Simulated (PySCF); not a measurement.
This PySCF input asks for the NMR shieldings of SMILES C#[C][GaH]/[CH]=C\C, C5H7Ga; the geometry comes from GFN2-xTB, normal-mode sample at 300 K.

```python
import basis_set_exchange as bse
import numpy as np
from pyscf import gto, dft
from pyscf.prop import nmr

atoms = """
C     3.654993    0.086386   -1.842211
C     2.465130    0.029148   -1.484672
Ga    0.695820   -0.495177   -0.863252
C     0.016344    0.551354    0.679296
C    -1.185115    0.526291    1.262658
C    -2.129349   -0.534545    0.730053
H     4.658802    0.359862   -2.069356
H     0.395538   -1.783975   -1.659299
H     0.662640    1.377618    1.035093
H    -1.520384    1.237031    2.009500
H    -2.257908   -1.463612    1.362055
H    -3.158633   -0.173659    0.642847
H    -1.764529   -0.908562   -0.289575
"""
names = dict.fromkeys(["C", "Ga", "H"], "pcSseg-1")
basis = {el: gto.basis.parse(bse.get_basis(n, elements=[el], fmt="nwchem")) for el, n in names.items()}
mol = gto.M(atom=atoms, basis=basis, charge=0, verbose=0)
mf = dft.RKS(mol, xc="PBE0")
mf.grids.level = 2
mf.grids.alignment = dft.numint.BLKSIZE   # the property module wants whole blocks of grid points
mf.conv_tol = 1e-9
mf.kernel()

calc = nmr.RKS(mf)   # GIAO
C = mf.mo_coeff
Co = C[:, mf.mo_occ > 0]
resp = mf.gen_response(singlet=True, hermi=2)
def vind(x):   # induced exchange potential for any number of trial vectors
    d = np.einsum("pi,xij,qj->xpq", C, 2 * x.reshape(-1, C.shape[1], Co.shape[1]), Co, optimize=True)
    return np.einsum("xpq,pi,qj->xij", resp(d - d.transpose(0, 2, 1)), C, Co, optimize=True).ravel()
mo1, _ = nmr.rhf.solve_mo1(calc, with_cphf=vind)
sigma = calc.kernel(mo1)
for i, s in enumerate(sigma):   # ppm
    w = np.linalg.eigvalsh((s + s.T) / 2)
    print("%2d %-2s iso %8.1f  s11 %8.1f  s22 %8.1f  s33 %8.1f" % (i, mol.atom_pure_symbol(i), w.mean(), *w))
```

**Question.** Give the expected output.

**Answer.** 
```
 0 C  iso     70.2  s11     -9.5  s22     -1.7  s33    221.9
 1 C  iso     72.9  s11    -37.3  s22    -29.7  s33    285.7
 2 Ga iso   1314.9  s11   1113.2  s22   1380.6  s33   1450.9
 3 C  iso     35.7  s11    -72.2  s22     43.2  s33    136.1
 4 C  iso     26.3  s11   -108.9  s22     32.9  s33    154.8
 5 C  iso    148.0  s11    117.5  s22    146.1  s33    180.4
 6 H  iso     28.6  s11     24.1  s22     24.4  s33     37.4
 7 H  iso     25.2  s11     19.4  s22     21.4  s33     34.9
 8 H  iso     25.0  s11     22.6  s22     24.1  s33     28.3
 9 H  iso     24.1  s11     22.1  s22     23.5  s33     26.6
10 H  iso     28.3  s11     25.2  s22     26.0  s33     33.5
11 H  iso     29.3  s11     25.8  s22     27.3  s33     34.7
12 H  iso     27.8  s11     22.8  s22     28.9  s33     31.7
```

These numbers come from an equivalent density-fitted implementation of the same equations, which agrees with the script to about 0.01 ppm for H and up to a few tenths of a ppm for heavy atoms, so last digits may differ.

The geometry is no minimum: GFN2-xTB, normal-mode sample at 300 K.

Relativistic effects, spin–orbit coupling among them, are left out; they matter for Ga and for the light atoms bonded to it.

Size and cost of the density-fitted run: 161 basis functions, 41 s wall time on 1 thread of an Intel Xeon Platinum 8259CL, shared host; peak memory 0.69 GiB.
